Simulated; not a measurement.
In(Me)2(PH2) (C2H8InP), SMILES [CH3][In]([CH3])[PH2].

The structure is a stationary point at B3LYP-D3(BJ)/def2-SVP. The structure was generated by enumeration; whether it is a known compound was not checked. The def2 effective core potentials stand for the cores of In; spin–orbit coupling is left out. Other conformers were not sampled.

Two levels are set side by side: PBE/def2-SVPD and CAM-B3LYP/def2-SVPD. Energy differences of separate SCF runs at the same geometry; the states with an electron removed or added have multiplicity 2 and 2. Differences are taken from unrounded values.

```csv
quantity,CAM-B3LYP,PBE,PBE minus CAM-B3LYP
vertical ionisation energy (eV),8.53,8.31,-0.22
vertical singlet–triplet gap (eV),4.00,3.75,-0.25
```
